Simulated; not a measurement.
Reaction (formal exchange of groups at the Si–Cl bond): `B[SiH]([SiH3])Cl` + CH₄ → `B[SiH](C)[SiH3]` + HCl

Computed with an electronic-structure code on PBE0-D4/def2-TZVP structures; ΔE is electronic, products minus reactants. CCSD(T)/CBS is the MP2 limit (def2-TZVPP, def2-QZVPP) plus CCSD(T) − MP2 in def2-TZVPP, frozen cores. This one scheme is used for every species. Functionals use def2-TZVPP. HSE06 is defined as in plane-wave codes.

(1) Is it downhill or uphill in electronic energy at CCSD(T)/CBS, and by how much? (Best estimate.)

(2) What do these levels give: revPBE-D4, B97M-V, PBE0-D4, HSE06-D4, B2PLYP, PBE, r2SCANh, HF/def2-SVP, CCSD/def2-SVP, CCSD/def2-TZVPP, HF/def2-QZVPP, HF/CBS(def2)? (Best estimate.)

Largest T1 diagnostic among the species: 0.013.

## Answers

(1) The calculation gave: Uphill: ΔE = +102.1 kJ/mol.

(2) The calculation gave: revPBE-D4 97.3, B97M-V 105.2, PBE0-D4 100.3, HSE06-D4 100.5, B2PLYP 105.6, PBE 99.1, r2SCANh 104.3, HF/def2-SVP 113.0, CCSD/def2-SVP 97.1, CCSD/def2-TZVPP 99.4, HF/def2-QZVPP 117.2, HF/CBS(def2) 117.2 kJ/mol.

From BLYP to BHLYP (50 % exact exchange), in def2-TZVPP and without D4, ΔE moves by +4.6 kJ/mol. Leaving LDA and LC-ωPBE aside and taking each functional with its dispersion term where it has one, the values, not all of them listed here, spread over 12.6 kJ/mol, from revPBE-D4 to BHLYP-D4. LDA lies −7.2 kJ/mol from PBE without D4.

Wall-clock times of runs on species here (2 to 13 atoms): revPBE-D4/def2-TZVPP single point (4 runs), 0.2 to 3.1 s each; PBE0-D4/def2-TZVP vibrational analysis (4 runs), 1.5 s to 3.1 min each. They ran on 2 to 4 threads of Arm Neoverse V1 or Arm Neoverse V2 (where recorded). Some hosts were shared, so the times are rough. The program was a development build.
